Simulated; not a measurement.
Si2C2⁺, relaxed as a doublet with UKS PBE-D4/def2-TZVP, starting from the PBE-D4/def2-TZVP geometry of the neutral singlet. Force threshold 0.02 eV/Å.

The structure comes from a short search, and lower isomers may exist.

Start:

Cartesian coordinates in Å:
```
Si -0.039 -1.684 -0.213
Si 0.039 1.683 0.214
C 0.697 0.008 -0.192
C -0.698 -0.008 0.191
```

(1) Estimate the energy that the relaxation releases and the steps that it takes.

(2) Does the start keep its bonding and symmetry?

(3) Predict the relaxed structure.

## Answers

(1) 0.26 eV, in 14 steps; 12 s on 4 threads of Arm Neoverse V2 on a shared host. The force fell under the threshold at step 4, but the optimiser went on and released 0.224 eV more. No frequencies were taken in this run, so the end may be a saddle point.

(2) By distances, no bond broke or formed. The bond that changes most is Si1–C3, from 1.85 to 2.04 Å (atoms count from 1). Point group D2h at the start, C2h at the end, both within 0.05 Å.

(3) 
```xyz
4

Si   -0.080   -1.806   -0.218
Si    0.080    1.806    0.218
C     0.652    0.101   -0.167
C    -0.652   -0.101    0.166
```
Bond lengths: 4 × C–Si 1.84 to 2.04 Å; 1 × C–C 1.36 Å.
